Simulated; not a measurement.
BrCs (SMILES [Br][Cs]), singlet, at a GFN2-xTB geometry (such geometries of metal compounds can be far from the true shape) (core potentials on Cs). Base run: B3LYP/def2-SV(P).

Geometry (Å):
```xyz
2

Cs     0.0000     0.0000    -1.1933
Br     0.0000     0.0000     1.8752
```
Charge 0, spin multiplicity 1.
All else is at the program's defaults.
Base energy -2594.11663 Eh.

Variants of this job, named by their change:

| change | ΔE vs base (eV) | <S^2> |
|---|---|---|
| base | 0.00 | 0.000 |
| charge = 0; multiplicity = 5; reference = restricted open-shell | 13.26 | 6.000 |
| charge = 0; multiplicity = 5 | 13.23 | 6.002 |
| charge = 0; multiplicity = 3 | [?] | [?] |
| charge = 1; multiplicity = 2 | 8.07 | 0.752 |
| reference = unrestricted | 0.00 | 0.000 |
| charge = 2; multiplicity = 1 | [?] | 0.000 |
| charge = 1; multiplicity = 4; reference = restricted open-shell | 16.40 | 3.750 |
| charge = -1; multiplicity = 2; reference = restricted open-shell | -0.48 | 0.750 |
| charge = -1; multiplicity = 2 | -0.48 | 0.750 |
| charge = 1; multiplicity = 2; reference = restricted open-shell | 8.09 | 0.750 |
| charge = 1; multiplicity = 4 | 16.37 | 3.752 |

Question: What belongs in the gaps?

Answer: 
- charge = 0; multiplicity = 3, ΔE vs base (eV): 4.30
- charge = 0; multiplicity = 3, <S^2>: 2.002
- charge = 2; multiplicity = 1, ΔE vs base (eV): 25.85

All states are at the same geometry, so the differences are vertical. Another spin state of an ion may lie lower. Anions depend strongly on diffuse functions, and one that lies above the neutral species isn't bound at this level. A row whose <S^2> is well above S(S+1) is a mixture of spin states.
